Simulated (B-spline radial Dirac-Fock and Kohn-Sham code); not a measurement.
Electron-impact ionisation of Bk

System: neutral berkelium, configuration [Rn] 5f9 7s2.

Method: the relativistic binary-encounter-Bethe (RBEB) model with Dirac-Fock orbital kinetic energies; direct ionisation only. Computed with a radial B-spline solver. For shells bound by less than 100 eV the term U + B of the denominator is divided by n when n is 3 or more, and by 2 for n = 1, 2 in singly charged ions. Excitation-autoionisation and multiple ionisation are left out; it is a semi-empirical estimate, least reliable for totals near the maximum.

Orbital inputs (open shells are filled statistically over j, and the NIST value is set on the highest orbital of the configuration average):

| subshell | N | B (eV) | source of B | U (eV) |
| --- | --- | --- | --- | --- |
| 1s | 2 | 131556.0 | tabulated edge | 206429.4 |
| 2s | 2 | 25256.0 | tabulated edge | 52369.7 |
| 2p1/2 | 2 | 24371.0 | tabulated edge | 52252.8 |
| 2p3/2 | 4 | 19435.0 | tabulated edge | 31008.3 |
| 3s | 2 | 6545.0 | tabulated edge | 16719.4 |
| 3p1/2 | 2 | 6138.0 | tabulated edge | 16519.9 |
| 3p3/2 | 4 | 4976.0 | tabulated edge | 11138.2 |
| 3d3/2 | 4 | 4353.0 | tabulated edge | 10899.8 |
| 3d5/2 | 6 | 4127.0 | tabulated edge | 9961.0 |
| 4s | 2 | 1748.0 | tabulated edge | 5779.2 |
| 4p1/2 | 2 | 1558.0 | tabulated edge | 5596.9 |
| 4p3/2 | 4 | 1249.0 | tabulated edge | 3989.4 |
| 4d3/2 | 4 | 955.0 | tabulated edge | 3711.9 |
| 4d5/2 | 6 | 898.0 | tabulated edge | 3423.2 |
| 4f5/2 | 6 | 511.0 | tabulated edge | 3025.1 |
| 4f7/2 | 8 | 495.0 | tabulated edge | 2926.7 |
| 5s | 2 | 399.0 | tabulated edge | 1809.9 |
| 5p1/2 | 2 | 326.0 | tabulated edge | 1671.4 |
| 5p3/2 | 4 | 237.0 | tabulated edge | 1203.7 |
| 5d3/2 | 4 | 147.0 | Dirac-Fock −ε | 969.7 |
| 5d5/2 | 6 | 134.8 | Dirac-Fock −ε | 887.6 |
| 5f5/2 | 3.86 | 11.07 | Dirac-Fock −ε | 447.5 |
| 5f7/2 | 5.14 | 9.53 | Dirac-Fock −ε | 419.4 |
| 6s | 2 | 65.42 | Dirac-Fock −ε | 416.3 |
| 6p1/2 | 2 | 40.32 | Dirac-Fock −ε | 336.3 |
| 6p3/2 | 4 | 26.89 | Dirac-Fock −ε | 210.4 |
| 7s | 2 | 6.20 | NIST ionisation energy | 32.80 |

Inner-shell cross sections in barn (the model is not trusted for the total of d- and f-block atoms):

| T (eV) | K | L1 | L2 | L3 | M4 | M5 |
| --- | --- | --- | --- | --- | --- | --- |
| 5000 | – | – | – | – | 240 | 584 |
| 10000 | – | – | – | – | 1540 | 2740 |
| 15000 | – | – | – | – | 1990 | 3420 |
| 20000 | – | – | – | 2.63 | 2130 | 3610 |
| 30000 | – | 4.76 | 6.25 | 49.7 | 2120 | 3540 |
| 50000 | – | 20.9 | 23.3 | 100 | 1900 | 3120 |
| 100000 | – | 34.6 | 37.2 | 129 | 1480 | 2410 |
| 200000 | 0.518 | 39.1 | 41.5 | 130 | 1140 | 1840 |
| 300000 | 1.20 | 40.1 | 42.3 | 128 | 1010 | 1630 |
| 1e+06 | 3.39 | 45.6 | 47.8 | 136 | 890 | 1430 |
